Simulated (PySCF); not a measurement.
I2Sb, charge +1, quintet, geometry from GFN2-xTB of the parent state (a higher spin typed on purpose: for a closed-shell molecule this is an excited state) (core potentials on I, Sb); SVWN5/def2-SVP run with PySCF.

Here is a job for PySCF.
```python
from pyscf import gto, scf, dft

mol = gto.M(
    atom='''
Sb    0.996367    0.495281    0.280944
I    -0.840635    1.264373   -1.503076
I    -0.118133   -1.740964    1.232734
''',
    basis='def2-svp',
    ecp={'I': 'def2-svp', 'Sb': 'def2-svp'},
    charge=1,
    spin=4,
    verbose=4,
)

mf = dft.ROKS(mol)
mf.xc = 'lda,vwn'
mf.kernel()
mf.analyze()
```

Output, abridged:

```
PySCF version 2.14.0

[INPUT] verbose = 4
[INPUT] num. atoms = 3
[INPUT] num. electrons = 72
[INPUT] charge = 1
[INPUT] spin (= nelec alpha-beta = 2S) = 4
[INPUT] symmetry False subgroup None
[INPUT] Mole.unit = angstrom
[INPUT] Symbol           X                Y                Z      unit          X                Y                Z       unit  Magmom
[...]
nuclear repulsion = 307.729234504829
number of shells = 30
number of NR pGTOs = 183
number of NR cGTOs = 78
basis = def2-svp
ecp = {'I': 'def2-svp', 'Sb': 'def2-svp'}

******** <class 'pyscf.dft.roks.ROKS'> ********
method = ROKS
initial guess = minao
damping factor = 0
level_shift factor = 0
DIIS = <class 'pyscf.scf.diis.CDIIS'>
diis_start_cycle = 1
diis_space = 8
diis_damp = 0
SCF conv_tol = 1e-09
SCF conv_tol_grad = None
SCF max_cycles = 50
direct_scf = True
direct_scf_tol = 1e-13
num. doubly occ = 34  num. singly occ = 4
XC library pyscf.dft.libxc version 7.1.2
    S. Lehtola, C. Steigemann, M. J. T. Oliveira, and M. A. L. Marques,  SoftwareX 7, 1–5 (2018)
XC functionals = lda,vwn
    P. A. M. Dirac,  Math. Proc. Cambridge Philos. Soc. 26, 376 (1930)
    F. Bloch,  Z. Phys. 57, 545 (1929)
    S. H. Vosko, L. Wilk, and M. Nusair,  Can. J. Phys. 58, 1200 (1980)
radial grids:
    Treutler-Ahlrichs [JCP 102, 346 (1995); DOI:10.1063/1.469408] (M4) radial grids

becke partition: Becke, JCP 88, 2547 (1988); DOI:10.1063/1.454033
pruning grids: <function nwchem_prune>
grids dens level: 3
symmetrized grids: False
atomic radii adjust function: <function treutler_atomic_radii_adjust>
small_rho_cutoff = 0
Set gradient conv threshold to 3.16228e-05
tot grids = 65880
init E= -746.806038305792
[...]
cycle= 1 E= -831.10359956574  delta_E= -84.3  |g|= 4.62  |ddm|= 11.4
[...]
cycle= 2 E= -831.944461206164  delta_E= -0.841  |g|= 3.28  |ddm|= 9.26
[...]
cycle= 3 E= -833.90629576252  delta_E= -1.96  |g|= 0.571  |ddm|= 5.16
[...]
cycle= 4 E= -833.950524772875  delta_E= -0.0442  |g|= 0.411  |ddm|= 2.78
[...]
cycle= 5 E= -834.002433805438  delta_E= -0.0519  |g|= 0.276  |ddm|= 2.72
[...]
cycle= 6 E= -833.841423453477  delta_E= 0.161  |g|= 0.474  |ddm|=  1.8
[...]
cycle= 7 E= -833.959214293301  delta_E= -0.118  |g|= 0.322  |ddm|= 1.84
[...]
cycle= 8 E= -834.057441181822  delta_E= -0.0982  |g|= 0.0741  |ddm|= 1.35
[...]
cycle= 9 E= -834.049306177747  delta_E= 0.00814  |g|= 0.0817  |ddm|= 1.35
[...]
cycle= 10 E= -834.059839201968  delta_E= -0.0105  |g|= 0.0392  |ddm|= 1.51
[...]
cycle= 11 E= -834.031063375271  delta_E= 0.0288  |g|= 0.168  |ddm|= 1.62
[...]
cycle= 12 E= -834.031011694348  delta_E= 5.17e-05  |g|= 0.168  |ddm|= 0.191

WARN: HOMO -0.284101562171949 >= LUMO -0.287047231426895

cycle= 13 E= -834.018567531133  delta_E= 0.0124  |g|= 0.162  |ddm|=  2.3
[...]
cycle= 14 E= -834.056248093032  delta_E= -0.0377  |g|= 0.0703  |ddm|= 2.61
[...]
cycle= 15 E= -834.040927167574  delta_E= 0.0153  |g|= 0.133  |ddm|=  1.3
[...]
cycle= 16 E= -834.040590581672  delta_E= 0.000337  |g|= 0.128  |ddm|= 0.46
[...]
cycle= 17 E= -834.050477508258  delta_E= -0.00989  |g|= 0.0883  |ddm|= 0.832
[...]
cycle= 18 E= -834.040913080792  delta_E= 0.00956  |g|= 0.129  |ddm|= 1.28

WARN: HOMO -0.28207609372791 >= LUMO -0.286642449161701

cycle= 19 E= -834.046003590187  delta_E= -0.00509  |g|= 0.0807  |ddm|= 2.31
[...]
cycle= 20 E= -834.053949489506  delta_E= -0.00795  |g|= 0.087  |ddm|= 2.31
[...]
cycle= 21 E= -834.053698332948  delta_E= 0.000251  |g|= 0.0599  |ddm|=  1.2
[...]
cycle= 22 E= -834.059810354197  delta_E= -0.00611  |g|= 0.0359  |ddm|= 1.05
[...]
cycle= 23 E= -834.055726430073  delta_E= 0.00408  |g|= 0.0678  |ddm|= 1.04
[...]
cycle= 24 E= -834.05939609732  delta_E= -0.00367  |g|= 0.0344  |ddm|= 0.491
[...]
cycle= 25 E= -834.059055988371  delta_E= 0.00034  |g|= 0.0356  |ddm|= 0.964
[...]
cycle= 26 E= -834.04370609093  delta_E= 0.0153  |g|= 0.114  |ddm|= 1.25
[...]
cycle= 27 E= -834.056298740675  delta_E= -0.0126  |g|= 0.0511  |ddm|= 1.01
[...]
cycle= 28 E= -834.057535178106  delta_E= -0.00124  |g|= 0.0396  |ddm|= 0.272
[...]
cycle= 29 E= -834.059308554348  delta_E= -0.00177  |g|= 0.0308  |ddm|= 0.865
[...]
cycle= 30 E= -834.046907203289  delta_E= 0.0124  |g|=  0.1  |ddm|= 1.24
[...]
cycle= 31 E= -834.051417066135  delta_E= -0.00451  |g|= 0.078  |ddm|= 1.22
[...]
cycle= 32 E= -834.056178494806  delta_E= -0.00476  |g|= 0.0518  |ddm|= 0.347
[...]
cycle= 33 E= -834.057465942846  delta_E= -0.00129  |g|= 0.0447  |ddm|= 0.956
[...]
cycle= 34 E= -834.059178002635  delta_E= -0.00171  |g|= 0.0331  |ddm|= 0.852
[...]
cycle= 35 E= -834.051004511722  delta_E= 0.00817  |g|= 0.082  |ddm|= 1.14
[...]
cycle= 36 E= -834.057988626392  delta_E= -0.00698  |g|= 0.0456  |ddm|= 1.29
[...]
cycle= 37 E= -834.05420820727  delta_E= 0.00378  |g|= 0.0604  |ddm|= 0.973
[...]
cycle= 38 E= -834.054191664319  delta_E= 1.65e-05  |g|= 0.072  |ddm|= 1.46
[...]
cycle= 39 E= -834.059200469242  delta_E= -0.00501  |g|= 0.0376  |ddm|= 0.763
[...]
cycle= 40 E= -834.060276778938  delta_E= -0.00108  |g|= 0.0302  |ddm|= 0.203
[...]
cycle= 41 E= -834.059391251749  delta_E= 0.000886  |g|= 0.034  |ddm|= 0.185
[...]
cycle= 42 E= -834.053327404807  delta_E= 0.00606  |g|= 0.0593  |ddm|= 1.24
[...]
cycle= 43 E= -834.042702283874  delta_E= 0.0106  |g|= 0.128  |ddm|= 1.13
[...]
cycle= 44 E= -834.050488975345  delta_E= -0.00779  |g|= 0.0867  |ddm|= 0.492
[...]
cycle= 45 E= -834.055104145362  delta_E= -0.00462  |g|= 0.0559  |ddm|= 0.562
[...]
cycle= 46 E= -834.055789826181  delta_E= -0.000686  |g|= 0.051  |ddm|= 0.225
[...]
cycle= 47 E= -834.045408171946  delta_E= 0.0104  |g|= 0.103  |ddm|= 1.34
[...]
cycle= 48 E= -834.046011064043  delta_E= -0.000603  |g|= 0.102  |ddm|= 0.342
[...]
cycle= 49 E= -834.057457128028  delta_E= -0.0114  |g|= 0.0505  |ddm|= 0.935
[...]
cycle= 50 E= -834.055329223757  delta_E= 0.00213  |g|= 0.0685  |ddm|=  1.4
SCF not converged.
SCF energy = -834.055329223757
**** SCF Summaries ****
Total Energy =                        -834.055329223756530
Nuclear Repulsion Energy =             307.729234504829378
One-electron Energy =                -2054.220349336153504
Two-electron Energy =                  912.435785607567709
Two-electron Coulomb Energy =          974.819387113559060
DFT Exchange-Correlation Energy =      -62.383601505991365
HOMO-LUMO gap [eV] =                     0.076610366435435
**** MO energy ****
                Roothaan           | alpha              | beta
[...]
WARN: System has nonzero charge 1; the dipole moment is origin-dependent.
Location of origin: [0. 0. 0.]

Dipole moment(X, Y, Z, Debye): -0.56167,  0.33761, -0.57608
```

The run did not converge; its last values are not results.
